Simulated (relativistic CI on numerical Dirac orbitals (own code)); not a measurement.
**Ds³⁺: what numerical and physical settings do to a radial Dirac CI calculation**

Reference input:

```
atom Ds  Z=110  charge=3  electrons=107
nucleus A=282  rms_radius_fm=6.0522
hamiltonian dirac-coulomb  breit=on  qed=on  c_scale=1
orbitals kli  potential=per-configuration
slater_scale 1
correlation none
mixing on
grid step=0.0125 r_max=80.9
scf mixing=0.4 start=green max_iterations=150 tolerance=2e-08 node_fill=0.05
configurations
  [Rn] 5f14 6d5 7s2
end
```

Computed lowest total energy -44906.93513 Ha, first excitation 15643.5 cm⁻¹, 13 SCF steps. Runs with settings changed; * marks those that are bad on purpose:

```tsv
Changed	Outcome	Lowest level	ΔE (Ha)	First excitation (cm⁻¹)	SCF steps	Message
Breit term off, end of the grid at 56.63 bohr	converged	6d⁵ ⁶S5/2	-74.1	15715.8	13	
Slater scale 1.2, node fill of the KLI weights 0, grid step 0.03	converged	6d⁵ ⁶S5/2	0.00355	19070.1	13	
grid step 0.02, iteration limit 20	converged	6d⁵ ⁶S5/2	0.000334	15643.5	13	
SCF tolerance 0.05 *	converged	6d⁵ ⁶S5/2	0.0438	15639.1	5	
SCF mixing 1.8 *	converged	6d⁵ ⁶S5/2	8.35e-09	15643.5	28
```

With so few configurations and no correlation, terms lie too far apart (by 10 to 50 % near neutrality), their order can be wrong, and levels of other configurations are missing.
